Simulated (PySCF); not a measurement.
Ligand series L-Cu-X. Gas-phase values, no solvent. One relaxed conformer stands for each flexible species; it need not be the lowest. Multiplicities are imposed; where one is given, others were not computed.

These are B3LYP-D3(BJ)/def2-TZVP // TPSS-D3(BJ)/def2-SVP in PySCF values and carry that method's errors. All candidates: neutral, multiplicity 1. B3LYP has the VWN-RPA correlation part, as in Gaussian. 

| Item | Result |
|---|---|
| LUMO | -1.95 eV |
| HOMO–LUMO gap | 5.27 eV |
| HOMO | -7.22 eV |

**Question.** Identify which member has these values.
A) [Cu(NH3)(H)]
B) [Cu(C2H4)(OH)]
C) [Cu(H2O)(CN)]
D) [Cu(CO)(CN)]

**Answer.** C, [Cu(H2O)(CN)]. The others give [Cu(CO)(CN)]: -3.44 eV, 4.88 eV, -8.32 eV; [Cu(NH3)(H)]: -0.74 eV, 4.81 eV, -5.55 eV; [Cu(C2H4)(OH)]: -1.85 eV, 4.74 eV, -6.59 eV
